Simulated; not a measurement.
Values are calculated unless marked as measured or tabulated.
Cs+, configuration [Xe].

Level of theory: scalar-relativistic Kohn-Sham, LDA (Slater exchange, Perdew-Wang correlation), spin-unpolarised, spherical densities, finite nucleus; Fermi nuclear charge, rms radius 4.8041 fm (a radial shooting solver on a logarithmic mesh with Libxc functionals).

Energy parts (eV):
total: -211715.25
kinetic: 222992.18
electron-nucleus: -512198.25
Hartree: 82545.21
exchange-correlation: -5054.39

Orbitals (lengths in bohr, moments of r in powers of bohr; r(max) is where P^2 peaks; r(90%) holds 90 % of the orbital's charge):
orbital  occ.  eigenvalue (eV)  r(90%)   r(max)      <r>
1s          2        -35763.55  0.0470  0.01680  0.02613
2s          2        -5615.525   0.173  0.09498   0.1122
2p          6        -5040.997   0.160  0.07620  0.09825
3s          2        -1171.168   0.440   0.2728   0.2995
3p          6        -986.2138   0.446   0.2668   0.2973
3d         10        -713.8575   0.429   0.2202   0.2737
4s          2        -225.0215    1.00   0.6424   0.6950
4p          6        -165.8035    1.08   0.6728   0.7399
4d         10         -79.5705    1.27   0.7207   0.8373
5s          2         -32.1786    2.51    1.537    1.733
5p          6         -18.8292    3.06    1.772    2.069
6s          0          -5.6462    6.72    4.087    4.634
4f          0          -0.8913    24.1    14.38    16.09

The highest occupied level is 5p at -18.829 eV. Summed over all electrons, <r^2> = 50.84 bohr^2, which gives a Langevin (diamagnetic) susceptibility term of -40.3 x 10^-6 cm^3/mol. The electron density at the nucleus is 3.052e+05 e/bohr^3 (large components only). For comparison, the ionisation energy in NIST's Atomic Spectra Database is 23.157 eV (measured). In exact Kohn-Sham theory the highest level is minus the ionisation energy, but local and semilocal functionals leave it too shallow, through self-interaction and a potential that decays too fast; potentials with the right tail come closer.

Time and hardware: the calculation behind this took 0.16 s on one thread (processor not recorded).
